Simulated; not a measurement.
The numbers below are computed, except where a source is named.
Lr XII, 92 electrons, occupied as [Rn] 5f6 (the NIST ground configuration).

Level of theory: Dirac Kohn-Sham, exchange-only PBE, spin-unpolarised, spherical densities, finite nucleus; open shells fill j = l - 1/2 first; Fermi nuclear charge, rms radius 5.95 fm (estimated from 0.836 A^(1/3) + 0.57 fm) (a radial shooting solver on a logarithmic mesh with Libxc functionals).

Energy parts (hartree):
total: -37685.0488
kinetic: 49624.1524
electron-nucleus: -99815.6109
Hartree: 13085.5931
exchange: -579.1834

Orbitals (lengths in bohr, moments of r in powers of bohr):
[
 {"orbital": "1s1/2", "occ.": "2", "eigenvalue (hartree)": "-5639.654", "<r^2>": "0.0001871", "<r^4>": "1.047e-07", "small-component weight": "1.67e-01"},
 {"orbital": "2s1/2", "occ.": "2", "eigenvalue (hartree)": "-1108.078", "<r^2>": "0.002700", "<r^4>": "0.00001332", "small-component weight": "4.03e-02"},
 {"orbital": "2p1/2", "occ.": "2", "eigenvalue (hartree)": "-1075.069", "<r^2>": "0.001800", "<r^4>": "7.273e-06", "small-component weight": "4.06e-02"},
 {"orbital": "2p3/2", "occ.": "4", "eigenvalue (hartree)": "-824.1008", "<r^2>": "0.002953", "<r^4>": "0.00001721", "small-component weight": "3.25e-02"},
 {"orbital": "3s1/2", "occ.": "2", "eigenvalue (hartree)": "-295.2738", "<r^2>": "0.01760", "<r^4>": "0.0004737", "small-component weight": "1.40e-02"},
 {"orbital": "3p1/2", "occ.": "2", "eigenvalue (hartree)": "-279.6713", "<r^2>": "0.01557", "<r^4>": "0.0003909", "small-component weight": "1.41e-02"},
 {"orbital": "3p3/2", "occ.": "4", "eigenvalue (hartree)": "-220.1658", "<r^2>": "0.02156", "<r^4>": "0.0007286", "small-component weight": "1.16e-02"},
 {"orbital": "3d3/2", "occ.": "4", "eigenvalue (hartree)": "-195.6705", "<r^2>": "0.01594", "<r^4>": "0.0004474", "small-component weight": "1.15e-02"},
 {"orbital": "3d5/2", "occ.": "6", "eigenvalue (hartree)": "-184.5201", "<r^2>": "0.01750", "<r^4>": "0.0005292", "small-component weight": "1.10e-02"},
 {"orbital": "4s1/2", "occ.": "2", "eigenvalue (hartree)": "-85.66018", "<r^2>": "0.07978", "<r^4>": "0.009103", "small-component weight": "5.33e-03"},
 {"orbital": "4p1/2", "occ.": "2", "eigenvalue (hartree)": "-78.28933", "<r^2>": "0.07827", "<r^4>": "0.008967", "small-component weight": "5.24e-03"},
 {"orbital": "4p3/2", "occ.": "4", "eigenvalue (hartree)": "-61.89570", "<r^2>": "0.1034", "<r^4>": "0.01547", "small-component weight": "4.31e-03"},
 {"orbital": "4d3/2", "occ.": "4", "eigenvalue (hartree)": "-50.30724", "<r^2>": "0.09984", "<r^4>": "0.01520", "small-component weight": "4.09e-03"},
 {"orbital": "4d5/2", "occ.": "6", "eigenvalue (hartree)": "-47.44896", "<r^2>": "0.1073", "<r^4>": "0.01749", "small-component weight": "3.88e-03"},
 {"orbital": "4f5/2", "occ.": "6", "eigenvalue (hartree)": "-32.19887", "<r^2>": "0.09528", "<r^4>": "0.01557", "small-component weight": "3.54e-03"},
 {"orbital": "4f7/2", "occ.": "8", "eigenvalue (hartree)": "-31.38913", "<r^2>": "0.09866", "<r^4>": "0.01662", "small-component weight": "3.45e-03"},
 {"orbital": "5s1/2", "occ.": "2", "eigenvalue (hartree)": "-25.89200", "<r^2>": "0.3174", "<r^4>": "0.1398", "small-component weight": "1.92e-03"},
 {"orbital": "5p1/2", "occ.": "2", "eigenvalue (hartree)": "-22.75903", "<r^2>": "0.3342", "<r^4>": "0.1572", "small-component weight": "1.82e-03"},
 {"orbital": "5p3/2", "occ.": "4", "eigenvalue (hartree)": "-18.29893", "<r^2>": "0.4358", "<r^4>": "0.2666", "small-component weight": "1.47e-03"},
 {"orbital": "5d3/2", "occ.": "4", "eigenvalue (hartree)": "-13.66301", "<r^2>": "0.5034", "<r^4>": "0.3686", "small-component weight": "1.27e-03"},
 {"orbital": "5d5/2", "occ.": "6", "eigenvalue (hartree)": "-12.98124", "<r^2>": "0.5396", "<r^4>": "0.4230", "small-component weight": "1.19e-03"},
 {"orbital": "6s1/2", "occ.": "2", "eigenvalue (hartree)": "-9.16116", "<r^2>": "1.245", "<r^4>": "2.113", "small-component weight": "6.13e-04"},
 {"orbital": "6p1/2", "occ.": "2", "eigenvalue (hartree)": "-8.01814", "<r^2>": "1.399", "<r^4>": "2.693", "small-component weight": "5.50e-04"},
 {"orbital": "5f5/2", "occ.": "6", "eigenvalue (hartree)": "-7.59179", "<r^2>": "0.7611", "<r^4>": "0.9175", "small-component weight": "8.44e-04"},
 {"orbital": "5f7/2", "occ.": "0", "eigenvalue (hartree)": "-7.45454", "<r^2>": "0.7863", "<r^4>": "0.9781", "small-component weight": "8.20e-04"},
 {"orbital": "6p3/2", "occ.": "4", "eigenvalue (hartree)": "-6.91531", "<r^2>": "1.795", "<r^4>": "4.401", "small-component weight": "4.44e-04"},
 {"orbital": "6d3/2", "occ.": "0", "eigenvalue (hartree)": "-5.35292", "<r^2>": "2.359", "<r^4>": "7.695", "small-component weight": "3.47e-04"},
 {"orbital": "6d5/2", "occ.": "0", "eigenvalue (hartree)": "-5.20142", "<r^2>": "2.498", "<r^4>": "8.603", "small-component weight": "3.31e-04"},
 {"orbital": "7s1/2", "occ.": "0", "eigenvalue (hartree)": "-4.55476", "<r^2>": "4.125", "<r^4>": "22.45", "small-component weight": "2.36e-04"}
]

The highest occupied level is 6p3/2 at -188.18 eV. The configuration is held as typed, so some empty levels lie below it. Summed over all electrons, <r^2> = 28.81 bohr^2, which gives a Langevin (diamagnetic) susceptibility term of -22.8 x 10^-6 cm^3/mol. The density falls to 0.001 e/bohr^3 at r = 2.53 bohr. The electron density at the nucleus is 1.574e+07 e/bohr^3. For comparison, the ionisation energy in NIST's Atomic Spectra Database is 216 eV (theoretical). In exact Kohn-Sham theory the highest level is minus the ionisation energy, but local and semilocal functionals leave it too shallow, through self-interaction and a potential that decays too fast; potentials with the right tail come closer.

Beside tabulated values, note that spin-unpolarised runs miss the spin-polarisation part of the exchange energy of open shells.

The calculation behind this took 0.17 s on one thread (processor not recorded).
